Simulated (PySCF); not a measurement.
C2H10Ga2O2, neutral, multiplicity 1.

```xyz
16

Ga     1.4744    -0.2789     0.0746
Ga    -1.4723     0.2738    -0.1201
O      0.2483     1.2365    -0.2488
C      0.4564     2.5382     0.2879
H      1.3354     2.5480     0.9688
H      0.6349     3.2718    -0.5279
H     -0.4292     2.8703     0.8727
H      2.1925     0.0158     1.4465
H      2.0856    -0.8290    -1.2707
O     -0.2510    -1.2213     0.3331
C     -0.4617    -2.5292    -0.1880
H     -1.4657    -2.8993     0.1085
H     -0.3914    -2.5549    -1.2994
H      0.2928    -3.2300     0.2274
H     -2.2032     0.8401     1.1564
H     -2.0650    -0.0508    -1.5447
```

The structure is a stationary point at PBE-D3(BJ)/def2-SVP. The isomer is the one that the SMILES or the coordinates give; other isomers of the formula were not compared.

These are PBE0/pcSseg-1 run with PySCF values and carry that method's errors. Non-relativistic, no solvent.

Computed absolute GIAO shielding of each atom: isotropic value and principal components (ppm):
```tsv
atom	σ(iso)	σ11	σ22	σ33	span
Ga1	1473.1	1308.5	1365.3	1745.5	437.0
Ga2	1473.0	1308.4	1365.2	1745.3	436.9
O3	313.9	235.7	332.4	373.5	137.8
C4	125.3	94.6	98.3	183.0	88.4
H5	27.4	22.7	25.3	34.3	11.6
H6	27.4	22.9	24.4	34.9	12.0
H7	27.4	22.7	25.2	34.3	11.5
H8	26.5	20.9	21.4	37.1	16.1
H9	26.4	20.8	21.4	37.0	16.2
O10	314.5	221.1	354.6	367.9	146.8
C11	126.6	97.1	101.8	180.9	83.8
H12	27.6	23.0	24.8	35.1	12.1
H13	27.4	23.5	24.4	34.2	10.7
H14	27.6	23.0	24.8	35.1	12.1
H15	26.5	21.0	21.4	37.1	16.1
H16	26.4	20.8	21.4	37.0	16.2
```
